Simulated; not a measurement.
Consider the substitution at a C–Cl bond: `CCC(C)Cl` + HBr → `CCC(C)Br` + HCl.

Gas-phase electronic energies from the program, PBE0-D4/def2-TZVP geometries. CCSD(T)/CBS is the MP2 limit (def2-TZVPP, def2-QZVPP) plus CCSD(T) − MP2 in def2-TZVPP, frozen cores. This one scheme is used for every species. Functionals use def2-TZVPP. B3LYP here is the variant with VWN-RPA as its local correlation; programs differ in this. HSE06 is defined as in plane-wave codes. For Br outer-core shells are correlated without core-valence functions, which leaves a few kJ/mol of doubt a bond. Scalar relativity is left out up to krypton. Each species was taken in one conformer, which may not be the lowest.

`CCC(C)Cl`:

Z-matrix (Å, degrees):
```
C
C 1 1.517
H 1 1.094 2 111.1
H 1 1.092 2 110.9 3 119.8
H 1 1.091 2 111.1 3 -120.0
C 2 1.515 1 114.5 3 58.3
H 2 1.097 1 109.7 3 -61.6
H 2 1.095 1 110.5 3 -178.8
Cl 6 1.805 2 110.0 1 63.0
C 6 1.510 2 113.1 1 -175.0
H 6 1.092 2 109.9 1 -51.2
H 10 1.094 6 109.6 2 60.6
H 10 1.092 6 110.6 2 -58.8
H 10 1.090 6 111.3 2 -179.4
```

HBr:

Z-matrix (Å, degrees):
```
Br
H 1 1.420
```

`CCC(C)Br`:

Cartesian coordinates in Å:
```
C -0.732 1.424 -1.115
C -0.698 0.155 -0.286
C 0.661 -0.201 0.279
C 0.686 -1.536 0.982
Br 1.255 1.189 1.546
H -1.729 1.588 -1.530
H -0.469 2.295 -0.512
H -0.028 1.369 -1.949
H -1.004 -0.697 -0.906
H -1.418 0.213 0.536
H 1.420 -0.160 -0.504
H 0.416 -2.324 0.271
H -0.033 -1.557 1.804
H 1.674 -1.759 1.383
```

HCl:

```xyz
2

Cl    0.149   -0.618    0.073
H    -0.149    0.618   -0.073
```

```json
{"level": "LDA (SPW92)", "ΔE (kcal/mol)": "-0.9", "difference from CCSD(T)/CBS": "1.4"}
{"level": "PBE-D4", "ΔE (kcal/mol)": "-1.5", "difference from CCSD(T)/CBS": "0.8"}
{"level": "revPBE-D4", "ΔE (kcal/mol)": "-1.3", "difference from CCSD(T)/CBS": "1.0"}
{"level": "BLYP-D4", "ΔE (kcal/mol)": "-1.5", "difference from CCSD(T)/CBS": "0.8"}
{"level": "r2SCAN-D4", "ΔE (kcal/mol)": "-1.4", "difference from CCSD(T)/CBS": "0.9"}
{"level": "B97M-V", "ΔE (kcal/mol)": "-1.3", "difference from CCSD(T)/CBS": "1.0"}
{"level": "PBE0-D4", "ΔE (kcal/mol)": "-1.5", "difference from CCSD(T)/CBS": "0.8"}
{"level": "B3LYP-D4", "ΔE (kcal/mol)": "-1.5", "difference from CCSD(T)/CBS": "0.8"}
{"level": "r2SCANh-D4", "ΔE (kcal/mol)": "-1.4", "difference from CCSD(T)/CBS": "0.9"}
{"level": "r2SCAN0-D4", "ΔE (kcal/mol)": "-1.4", "difference from CCSD(T)/CBS": "0.9"}
{"level": "HSE06-D4", "ΔE (kcal/mol)": "-1.5", "difference from CCSD(T)/CBS": "0.8"}
{"level": "BHLYP-D4", "ΔE (kcal/mol)": "-1.5", "difference from CCSD(T)/CBS": "0.8"}
{"level": "CAM-B3LYP-D4", "ΔE (kcal/mol)": "-0.9", "difference from CCSD(T)/CBS": "1.4"}
{"level": "ωB97X-V", "ΔE (kcal/mol)": "-1.1", "difference from CCSD(T)/CBS": "1.2"}
{"level": "ωB97M-V", "ΔE (kcal/mol)": "-1.3", "difference from CCSD(T)/CBS": "1.0"}
{"level": "B2PLYP", "ΔE (kcal/mol)": "-1.7", "difference from CCSD(T)/CBS": "0.6"}
{"level": "PBE-QIDH", "ΔE (kcal/mol)": "-1.8", "difference from CCSD(T)/CBS": "0.5"}
{"level": "PBE", "ΔE (kcal/mol)": "-1.3", "difference from CCSD(T)/CBS": "1.0"}
{"level": "revPBE", "ΔE (kcal/mol)": "-1.3", "difference from CCSD(T)/CBS": "1.0"}
{"level": "BLYP", "ΔE (kcal/mol)": "-1.1", "difference from CCSD(T)/CBS": "1.2"}
{"level": "PBE0", "ΔE (kcal/mol)": "-1.2", "difference from CCSD(T)/CBS": "1.1"}
{"level": "B3LYP", "ΔE (kcal/mol)": "-1.0", "difference from CCSD(T)/CBS": "1.3"}
{"level": "r2SCANh", "ΔE (kcal/mol)": "-1.3", "difference from CCSD(T)/CBS": "1.0"}
{"level": "r2SCAN0", "ΔE (kcal/mol)": "-1.3", "difference from CCSD(T)/CBS": "1.0"}
{"level": "HSE06", "ΔE (kcal/mol)": "-1.3", "difference from CCSD(T)/CBS": "1.0"}
{"level": "BHLYP", "ΔE (kcal/mol)": "-0.9", "difference from CCSD(T)/CBS": "1.4"}
{"level": "LC-ωPBE", "ΔE (kcal/mol)": "-0.7", "difference from CCSD(T)/CBS": "1.6"}
{"level": "RPA@PBE/def2-TZVPP", "ΔE (kcal/mol)": "-2.4", "difference from CCSD(T)/CBS": "-0.1"}
{"level": "HF/def2-SVP", "ΔE (kcal/mol)": "0.4", "difference from CCSD(T)/CBS": "2.7"}
{"level": "MP2/def2-SVP", "ΔE (kcal/mol)": "-0.7", "difference from CCSD(T)/CBS": "1.6"}
{"level": "CCSD(T)/def2-SVP", "ΔE (kcal/mol)": "0.1", "difference from CCSD(T)/CBS": "2.4"}
{"level": "HF/def2-TZVPP", "ΔE (kcal/mol)": "-0.7", "difference from CCSD(T)/CBS": "1.6"}
{"level": "MP2/def2-TZVPP", "ΔE (kcal/mol)": "-3.0", "difference from CCSD(T)/CBS": "-0.7"}
{"level": "SCS-MP2/def2-TZVPP", "ΔE (kcal/mol)": "-2.5", "difference from CCSD(T)/CBS": "-0.2"}
{"level": "CCSD/def2-TZVPP", "ΔE (kcal/mol)": "-2.3", "difference from CCSD(T)/CBS": "0.0"}
{"level": "CCSD(T)/def2-TZVPP", "ΔE (kcal/mol)": "-2.4", "difference from CCSD(T)/CBS": "-0.1"}
{"level": "HF/def2-QZVPP", "ΔE (kcal/mol)": "-0.6", "difference from CCSD(T)/CBS": "1.7"}
{"level": "SCS-MP2/def2-QZVPP", "ΔE (kcal/mol)": "-2.4", "difference from CCSD(T)/CBS": "-0.1"}
{"level": "HF/CBS(def2)", "ΔE (kcal/mol)": "-0.6", "difference from CCSD(T)/CBS": "1.7"}
{"level": "CCSD/CBS(def2)", "ΔE (kcal/mol)": "-2.2", "difference from CCSD(T)/CBS": "0.1"}
{"level": "CCSD(T)/CBS", "ΔE (kcal/mol)": "-2.3", "difference from CCSD(T)/CBS": "0"}
```

Largest T1 diagnostic among the species: 0.009.

Leaving LDA and LC-ωPBE aside and taking each functional with its dispersion term where it has one, the values spread over 0.9 kcal/mol, from PBE-QIDH to CAM-B3LYP-D4. At CCSD(T), def2-SVP lies +2.4 kcal/mol from the extrapolated value and def2-TZVPP −0.1 kcal/mol. In def2-TZVPP, CCSD(T) changes the Hartree–Fock value by −1.7 kcal/mol (the triples alone add −0.1 kcal/mol) and MP2 changes it by −2.3 kcal/mol.

CCSD(T)/CBS has its own doubt, a few kJ/mol and more with outer-core shells, so smaller differences from it don't rank the levels.

Wall times of runs on species here (2 to 14 atoms): BLYP-D4/def2-TZVPP single point (4 runs), 0.2 to 4 s each on 2 to 4 threads, plus one NVIDIA H100 GPU for one of the runs; PBE-D4/def2-TZVPP single point (4 runs), 0.25 to 4.3 s each on 2 to 4 threads, plus one NVIDIA H100 GPU for one of the runs; r2SCAN-D4/def2-TZVPP single point (4 runs), 0.6 to 5.5 s each on 2 to 4 threads, plus one NVIDIA H100 GPU for one of the runs; r2SCAN0-D4/def2-TZVPP single point (4 runs), 0.55 to 6 s each on 2 to 4 threads, plus one NVIDIA H100 GPU for one of the runs; wB97M-V/def2-TZVPP single point (4 runs), 0.8 to 13 s each on 2 to 4 threads, plus one NVIDIA H100 GPU for one of the runs; PBE0-D4/def2-TZVP vibrational analysis (4 runs), 1.5 s to 3.1 min each on 2 to 4 threads, plus one NVIDIA H100 GPU for one of the runs. They ran on AMD EPYC 7R13 or Arm Neoverse V2 (where recorded). Some hosts and some GPUs were shared, so the times are rough. The program was a development build.
